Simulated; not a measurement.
The structure below was handed to an optimiser as a first guess. WO2(OH)2, start shape: seesaw.

```xyz
7

W     -0.3591    -0.6220     0.0000
O     -0.3591    -0.6220     2.0778
O     -0.3591    -0.6220    -2.0778
O      1.9496    -0.6220     0.0000
H      2.3595    -0.6220     0.8791
O     -1.5134     1.3774     0.0000
H     -1.7184     1.7324    -0.8791
```
Charge 0, spin multiplicity 1.

### Question
Where does a relaxation with PBE0/def2-TZVP with def2 ECPs, restricted as run take it?

### Answer
After 12 energy evaluations the energy has fallen by 1022.7 kJ/mol and the intended bonds are there, in a shape that is tetrahedral. The end point (C2): minimum.

Final distances W1–O2 1.705 Å, W1–O3 1.705 Å, W1–O4 1.882 Å, W1–O6 1.882 Å; angles at W1 109, 109, 109, 110, 110, 111°.

Spin–orbit coupling is left out, which matters for heavy atoms. Bonds are judged by distance (1.2 times the sum of covalent radii, 1.32 for bridging hydrogen, 1.5 where pieces are held stiffly; atoms across a flat four-ring of two O, N, S or halogen bridges, and doubly bridged s-block atoms, are not joined).
